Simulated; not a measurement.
Task: Method: scalar-relativistic Kohn-Sham, LB94 model potential, spin-polarised, spherical densities, finite nucleus; open shells are filled with parallel spins first (spin-orbit coupling, left out, can overturn this in heavy ions); Fermi nuclear charge, rms radius of each element as measured or else 0.836 A^(1/3) + 0.57 fm; computed with a radial shooting solver on a logarithmic mesh with Libxc functionals. Response by self-consistent Sternheimer equations with the Hartree and adiabatic LDA kernel, the relativistic mass of each level held fixed and spin-orbit coupling left out. For heavy and open-shell atoms this level of theory can miss by tens of per cent. Rank Sc, Si, B, Sc+, Db, Th+, P, Ra, Lu (NIST ground configurations) by static dipole polarisability, largest first.

Result: Ra 168.4, Sc 96.58, Lu 87.91, Th+ 72.87, Db 59.37, Sc+ 45.54, Si 39.95, P 27.58, B 21.11 bohr^3.

Timing: 9 timed runs behind this took 0.27 to 2.7 s of wall time each (median 0.79 s), on one thread (processor not recorded).
